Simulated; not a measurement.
CH₈BNSSi. The species carries charge 0 and has multiplicity 1. The bonds changed during the relaxation, so this is another structure than the one it started from. The geometry is a stationary point of PBE0-D4/def2-TZVP. It is one conformer, not always the lowest.

```xyz
13

B    -1.665   -0.202    1.143
C    -1.407    1.196    0.515
S     0.240    0.589    1.113
Si    0.828   -0.668   -0.568
N     2.357   -0.297   -1.226
H    -2.032   -0.298    2.277
H    -1.702   -1.159    0.415
H    -1.397    1.349   -0.560
H    -1.638    2.103    1.067
H    -0.228   -0.439   -1.579
H     0.910   -2.055   -0.064
H     2.539    0.573   -1.697
H     3.196   -0.692   -0.836
```

**Question.** What is the dipole moment at B3LYP/def2-TZVPP? (An estimate is asked.)

**Answer.** The program gave: 3.34 D, with components (2.60, 1.24, -1.69) D in this frame, pointing from negative to positive charge.

**Question.** And with PBE, r2SCAN, ωB97M-V? (Best estimate.)

**Answer.** The program gave: PBE 3.47 D, r2SCAN 3.40 D, ωB97M-V 3.37 D.

**Question.** Give the Mulliken charges with B3LYP, r2SCAN, PBE in def2-TZVPP. (An estimate is asked.)

**Answer.** The program gave:
```
atom  B3LYP  r2SCAN    PBE
  B1  -0.14   -0.11  -0.17
  C2  -0.19   -0.11  -0.15
  S3  -0.15   -0.15  -0.10
 Si4   0.44    0.46   0.33
  N5  -0.40   -0.45  -0.38
  H6   0.02   -0.01   0.01
  H7   0.01   -0.01   0.01
  H8   0.12    0.09   0.11
  H9   0.12    0.09   0.11
 H10  -0.05   -0.06  -0.04
 H11  -0.05   -0.05  -0.04
 H12   0.14    0.16   0.15
 H13   0.14    0.16   0.16
```

B3LYP here is the variant with VWN-RPA as its local correlation; programs differ in this.

Wall-clock times of runs on this molecule (13 atoms): PBE0-D4/def2-TZVPP single point, 3.1 s; B97M-V/def2-TZVPP single point, 6.5 s; wB97M-V/def2-TZVPP single point, 9.5 s; PBE0-D4/def2-TZVP relaxation, 37 s; PBE0-D4/def2-TZVP vibrational analysis, 2.6 min. They ran on 4 threads of Intel Xeon Platinum 8488C. The hosts were shared with other jobs. The program was a development build.
